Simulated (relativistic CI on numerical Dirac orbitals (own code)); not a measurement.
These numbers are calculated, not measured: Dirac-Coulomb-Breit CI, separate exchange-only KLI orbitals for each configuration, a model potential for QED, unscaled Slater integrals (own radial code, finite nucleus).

The strongest absorption lines from the ground level of an ion, among the configurations computed and to levels below about 15800 eV (vacuum wavelength in Å, gf): 1.0511 (0.043), 1.0911 (0.072), 1.3996 (0.095), 1.5200 (0.00011), 1.5518 (0.27), 2.2147 (0.00011), 5.0792 (1.1), 44.386 (0.041).

(1) Which ion is it?
A. Nh¹⁰¹⁺
B. Ac⁷⁷⁺
C. Db⁹⁵⁺
D. Db⁹³⁺

Results:

(1) D. Db⁹³⁺ has 12 electrons and the ground level 3s2 1S_0; the strongest line goes to 3s 3p 1P°_1. The pattern of lines fixes the number of electrons, and along that sequence the line energies rise steadily with the charge (about as its square where n changes within one kind of shell, about linearly where n is kept but much faster in heavy ions where fine structure, which grows about as Z⁴, sets the gap, and irregularly where shells cross), which fixes Z. Configurations outside the model, such as inner-shell arrays, can give stronger lines. At this charge energies of transitions that change n are usually good to better than 1 %, and those within a shell (Δn = 0) to a few per cent.

LS names give the leading component of a level, which can be under half, so a name can repeat, a term be missing and a line seem to break the LS rules.

Cost: the run behind this took 0.44 s (wall time) on one thread (processor not recorded).
